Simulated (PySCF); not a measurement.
**How does the HOMO energy change from PBE0/pcSseg-0 to PBE0/def2-TZVP?**

All runs: PySCF with density fitting, gas phase, non-relativistic, closed shells, each molecule at its own PBE0-D3(BJ)/def2-SVP geometry. Shieldings use GIAOs. Basis functions per molecule: 71–90 in pcSseg-0, 221–302 in def2-TZVP.

HOMO energy (eV):

| molecule | PBE0/pcSseg-0 | PBE0/def2-TZVP |
| --- | --- | --- |
| CCc1ccccn1 | -7.04 | -7.28 |
| C[Si](C)(C)Cl | -8.46 | -8.33 |
| Cc1ccccc1N | -5.75 | -5.79 |
| NCc1ccccc1 | -6.40 | -6.77 |
| C#CS(F)(F)(F)(F)F | -10.09 | -9.41 |
| CCc1cccnc1 | -6.96 | ? |
| CNc1ccccc1 | -5.59 | -5.62 |

Problem. Predict the missing value of `CCc1cccnc1` from the other molecules.

Solution. The basis change moves the other 6 molecules by +0.02 eV on average (standard deviation 0.37), which puts `CCc1cccnc1` at -6.96 + 0.02 = -6.94 eV. A straight line through the pairs, y = 0.832x − 1.19, gives -6.98 eV. The run gave -7.26 eV: the mean change misses by 0.32, the line by 0.28 eV.

Problem. Which of the two rules would one have trusted beforehand?

Solution. Leaving out each listed molecule in turn and predicting it from the rest, the mean change misses by 0.307 eV on average and the line by 0.323; so neither has a clear lead.

Problem. How even is the effect, and which conclusions about the order would change?

Solution. Among the 6 molecules with both values given it runs from -0.37 eV for `NCc1ccccc1` to +0.68 eV for `C#CS(F)(F)(F)(F)F`; `CCc1cccnc1` moves by -0.30 eV, inside this range. The change is not of one sign for all. No pair among the 6 changes order.

Neither level serves as a reference here, and other classes of molecule may behave otherwise.

Wall-clock times with 9 to 17 atoms in the input: PBE0/pcSseg-0 NMR shielding (7 runs), 6.3 to 10 s each; PBE0/def2-TZVP NMR shielding (7 runs), 26 to 62 s each. They ran on one thread of Arm Neoverse V1 or Intel Xeon Platinum 8488C (where recorded). Each time covers all that its run computed. Some hosts were shared, so the times are rough.
